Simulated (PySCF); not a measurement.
One group Y is varied and pulled off as a radical: Y-Sn(OCH3)3. Gas-phase values, no solvent. Each species was relaxed from one start; no search for lower structures was made at this level. In the def2 sets, heavy atoms carry core potentials. Strings in code marks are SMILES.

Calculation: PySCF with PBE-D3(BJ)/def2-SVP // PBE0-D3(BJ)/def2-SVP. All candidates: neutral, multiplicity 1. Excitations are Tamm–Dancoff values on a coarser integration grid. The basis has no diffuse functions, so Rydberg states are missing or too high.

```yaml
T1 excitation (TDA): 3.58 eV
HOMO–LUMO gap: 3.85 eV
S1 excitation (TDA): 4.06 eV
```

**Question.** Name which member has these values.
A. `C=C[CH2][Sn]([O]C)([O]C)[O]C`
B. `C=[CH][Sn]([O]C)([O]C)[O]C`
C. `C=CC[CH2][Sn]([O]C)([O]C)[O]C`
D. `C[O][Sn]([O]C)([O]C)[CH]1CCCC1`

**Answer.** A, `C=C[CH2][Sn]([O]C)([O]C)[O]C`. The others give `C=[CH][Sn]([O]C)([O]C)[O]C`: 3.96 eV, 4.00 eV, 4.02 eV; `C=CC[CH2][Sn]([O]C)([O]C)[O]C`: 4.10 eV, 4.25 eV, 4.37 eV; `C[O][Sn]([O]C)([O]C)[CH]1CCCC1`: 3.99 eV, 4.13 eV, 4.25 eV
